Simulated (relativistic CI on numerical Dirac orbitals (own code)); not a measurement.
**Line list: Forbidden lines, Lr⁴⁸⁺**

These numbers are calculated, not measured: Dirac-Coulomb-Breit CI, KLI orbitals optimised for each configuration, model QED, unscaled Slater integrals (own radial code, finite nucleus).

Configuration list (outside the closed core [Ar] 3d10): 4s2 4p6 4d10 4f9, 4s2 4p6 4d9 4f10, 4s2 4p6 4d8 4f11, 4s2 4p6 4d10 4f8 5s, 4s2 4p5 4d10 4f10, 4s2 4p6 4d10 4f7 5s2, 4s2 4p6 4d10 4f8 5p, 4s2 4p6 4d10 4f8 5d, 4s 4p6 4d10 4f10, 4p6 4d10 4f11, 4s 4p5 4d10 4f11, 4p6 4d10 4f9 5s2. Levels of other configurations are missing.

```tsv
λ vac (nm)	Lower	Upper	Type	A (s⁻¹)	log gf
31.492	4s2 4p6 4d10 4f9 4F°_9/2 [2]	4s2 4p6 4d10 4f9 4G°_9/2 [34]	M1	6.17e+03	-6.04
32.390	4s2 4p6 4d10 4f9 4F°_9/2 [2]	4s2 4p6 4d10 4f9 2H°_11/2 [32]	M1	7.36e+03	-5.86
32.605	4s2 4p6 4d10 4f9 4I°_15/2 [1]	4s2 4p6 4d10 4f9 2I°_13/2 [29]	M1	1.46e+04	-5.49
33.009	4s2 4p6 4d10 4f9 4G°_11/2 [3]	4s2 4p6 4d10 4f9 4G°_9/2 [34]	M1	3.47e+04	-5.25
33.554	4s2 4p6 4d10 4f9 4G°_11/2 [3]	4s2 4p6 4d10 4f9 4I°_13/2 [33]	M1	7.57e+03	-5.75
38.063	4s2 4p6 4d10 4f9 4F°_9/2 [2]	4s2 4p6 4d10 4f9 2H°_11/2 [28]	M1	4.33e+03	-5.95
38.849	4s2 4p6 4d10 4f9 4F°_9/2 [2]	4s2 4p6 4d10 4f9 4G°_7/2 [27]	M1	1.18e+04	-5.67
38.975	4s2 4p6 4d10 4f9 4G°_11/2 [3]	4s2 4p6 4d10 4f9 2I°_13/2 [29]	M1	3.11e+04	-5.00
39.654	4s2 4p6 4d10 4f9 4I°_15/2 [1]	4s2 4p6 4d10 4f9 4H°_13/2 [17]	M1	4.58e+04	-4.82
40.301	4s2 4p6 4d10 4f9 4G°_11/2 [3]	4s2 4p6 4d10 4f9 2H°_11/2 [28]	M1	9.83e+03	-5.54
43.339	4s2 4p6 4d10 4f9 2D°_5/2 [5]	4s2 4p6 4d10 4f9 2G°_7/2 [31]	M1	1.18e+04	-5.58
43.520	4s2 4p6 4d10 4f9 4G°_11/2 [3]	4s2 4p6 4d10 4f9 2H°_9/2 [24]	M1	9.93e+03	-5.55
44.863	4s2 4p6 4d10 4f9 4F°_9/2 [2]	4s2 4p6 4d10 4f9 2H°_9/2 [19]	M1	9.84e+04	-4.53
45.097	4s2 4p6 4d10 4f9 4I°_15/2 [1]	4s2 4p6 4d10 4f9 4K°_17/2 [12]	M1	3.75e+04	-4.69
45.126	4s2 4p6 4d10 4f9 2F°_7/2 [6]	4s2 4p6 4d10 4f9 4G°_9/2 [34]	M1	4.21e+04	-4.89
45.268	4s2 4p6 4d10 4f9 2P°_3/2 [4]	4s2 4p6 4d10 4f9 2D°_3/2 [25]	M1	1.47e+04	-5.74
45.305	4s2 4p6 4d10 4f9 4F°_9/2 [2]	4s2 4p6 4d10 4f9 2I°_11/2 [18]	M1	9.32e+03	-5.46
47.158	4s2 4p6 4d10 4f9 2F°_7/2 [6]	4s2 4p6 4d10 4f9 2G°_7/2 [31]	M1	6.20e+04	-4.78
48.004	4s2 4p6 4d10 4f9 4G°_11/2 [3]	4s2 4p6 4d10 4f9 2H°_9/2 [19]	M1	3.20e+04	-4.96
48.511	4s2 4p6 4d10 4f9 4G°_11/2 [3]	4s2 4p6 4d10 4f9 2I°_11/2 [18]	M1	1.13e+05	-4.32
49.362	4s2 4p6 4d10 4f9 2P°_3/2 [4]	4s2 4p6 4d10 4f9 4P°_3/2 [21]	M1	9.36e+04	-4.86
49.491	4s2 4p6 4d10 4f9 4G°_11/2 [3]	4s2 4p6 4d10 4f9 4H°_13/2 [17]	M1	7.25e+03	-5.43
53.123	4s2 4p6 4d10 4f9 4I°_15/2 [1]	4s2 4p6 4d10 4f9 6H°_15/2 [8]	M1	1.62e+05	-3.96
55.507	4s2 4p6 4d10 4f9 2D°_5/2 [5]	4s2 4p6 4d10 4f9 4G°_7/2 [27]	M1	3.65e+04	-4.87
56.421	4s2 4p6 4d10 4f9 6H°_15/2 [8]	4s2 4p6 4d10 4f9 2K°_15/2 [35]	M1	1.41e+04	-4.97
56.791	4s2 4p6 4d10 4f9 2D°_5/2 [5]	4s2 4p6 4d10 4f9 2F°_5/2 [26]	M1	9.74e+03	-5.55
56.935	4s2 4p6 4d10 4f9 4I°_15/2 [1]	4s2 4p6 4d10 4f9 6H°_13/2 [7]	M1	1.79e+05	-3.91
57.160	4s2 4p6 4d10 4f9 4F°_9/2 [2]	4s2 4p6 4d10 4f9 6F°_9/2 [11]	M1	4.06e+04	-4.70
58.437	4s2 4p6 4d10 4f9 4F°_9/2 [2]	4s2 4p6 4d10 4f9 4F°_7/2 [10]	M1	1.82e+05	-4.13
59.300	4s2 4p6 4d10 4f9 6H°_13/2 [7]	4s2 4p6 4d10 4f9 2H°_11/2 [32]	M1	2.79e+04	-4.75
60.043	4s2 4p6 4d10 4f9 2P°_3/2 [4]	4s2 4p6 4d10 4f9 4D°_5/2 [16]	M1	9.16e+04	-4.53
60.304	4s2 4p6 4d10 4f9 2D°_5/2 [5]	4s2 4p6 4d10 4f9 2F°_7/2 [23]	M1	7.70e+03	-5.47
60.329	4s2 4p6 4d10 4f9 4F°_9/2 [2]	4s2 4p6 4d10 4f9 6F°_11/2 [9]	M1	5.49e+04	-4.44
61.930	4s2 4p6 4d10 4f9 2F°_7/2 [6]	4s2 4p6 4d10 4f9 4G°_7/2 [27]	M1	2.78e+04	-4.89
62.267	4s2 4p6 4d10 4f9 2P°_3/2 [4]	4s2 4p6 4d10 4f9 4D°_1/2 [13]	M1	1.60e+05	-4.73
62.359	4s2 4p6 4d10 4f9 4G°_11/2 [3]	4s2 4p6 4d10 4f9 6F°_9/2 [11]	M1	1.29e+05	-4.13
64.143	4s2 4p6 4d10 4f9 2D°_5/2 [5]	4s2 4p6 4d10 4f9 4P°_3/2 [21]	M1	4.36e+04	-4.97
66.150	4s2 4p6 4d10 4f9 4G°_11/2 [3]	4s2 4p6 4d10 4f9 6F°_11/2 [9]	M1	2.60e+04	-4.69
66.905	4s2 4p6 4d10 4f9 2D°_5/2 [5]	4s2 4p6 4d10 4f9 4G°_5/2 [20]	M1	1.05e+05	-4.37
67.961	4s2 4p6 4d10 4f9 2F°_7/2 [6]	4s2 4p6 4d10 4f9 2F°_7/2 [23]	M1	2.62e+04	-4.84
76.463	4s2 4p6 4d10 4f9 2F°_7/2 [6]	4s2 4p6 4d10 4f9 4G°_5/2 [20]	M1	2.77e+04	-4.84
79.673	4s2 4p6 4d10 4f9 4G°_11/2 [3]	4s2 4p6 4d10 4f9 6H°_13/2 [7]	M1	1.33e+04	-4.75
81.553	4s2 4p6 4d10 4f9 6H°_13/2 [7]	4s2 4p6 4d10 4f9 2H°_11/2 [28]	M1	1.14e+04	-4.86
98.835	4s2 4p6 4d10 4f9 2F°_7/2 [6]	4s2 4p6 4d10 4f9 4D°_5/2 [16]	M1	1.43e+04	-4.90
126.56	4s2 4p6 4d10 4f9 2F°_7/2 [6]	4s2 4p6 4d10 4f9 6F°_9/2 [11]	M1	5.80e+03	-4.86
```

Terms are leading LS components. Brackets give the number of a level in order of energy, since labels repeat. The list gives strong lines, with weight on those to low levels, among the lowest 400 of 9660 levels, so that lines to higher ones, which can be the strongest, are missing. Levels whose partners in the same complex of configurations lie outside the list can be far off, and so can their lines. Rates are taken at the computed energies, electric ones in the length gauge.

At this charge energies of transitions that change n are usually good to better than 1 %, and those within a shell (Δn = 0) to a few per cent.

LS names give the leading component of a level, which can be under half, so a name can repeat, a term be missing and a line seem to break the LS rules.

Cost: the run behind this took 13 s (wall time) on one thread (processor not recorded).
